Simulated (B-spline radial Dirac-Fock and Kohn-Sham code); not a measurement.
## Photoabsorption cross section of Db⁵⁺ by shell

System: Db⁵⁺, [Rn] 5f14 (predicted ground configuration).

Model: Dirac-Hartree-Slater photoionisation with all multipoles and Dirac-Fock thresholds. Program: an atomic code on a B-spline grid.

Computed thresholds (eV): K 160787.5, L1 31947.9, L2 30929.4, L3 23453.7, M1 8518.7, M2 8050.0, M3 6256.4, M4 5543.1, M5 5216.2, N1 2418.1, N2 2196.9, N3 1695.7, N4 1352.3, N5 1266.1, N6 813.2, N7 789.2, O1 635.6, O2 540.2, O3 407.2, O4 266.8, O5 247.1, O6 85.75, O7 82.49, P1 148.7, P2 115.3, P3 89.94.

```
photon energy (eV)  total (b)  K (%)  L (%)  M (%)  N (%)  O (%)  P (%)
               400     738900      –      –      –      –   88.5   11.5
               600  1.032e+06      –      –      –      –   95.4    4.6
              1260  2.401e+06      –      –      –   80.8   18.5    0.7
              1340  2.427e+06      –      –      –   82.8   16.6    0.6
              1970  1.293e+06      –      –      –   83.6   15.7    0.7
            2984.4     536300      –      –      –   82.6   16.5    0.9
            8047.8     174600      –      –   70.6   23.4    5.5    0.5
            9251.7     136100      –      –   73.4   21.1    5.0    0.5
             15000      40570      –      –   73.2   21.0    5.2    0.6
             17200      28700      –      –   73.1   20.9    5.3    0.7
             30000      15210      –   54.7   33.1    9.4    2.5    0.4
             35300      16780      –   73.0   19.7    5.6    1.5    0.2
             77400       2261      –   74.2   18.8    5.3    1.4    0.3
             81000       2008      –   74.3   18.7    5.3    1.4    0.3
            115000      802.1      –   74.4   18.6    5.3    1.4    0.3
```
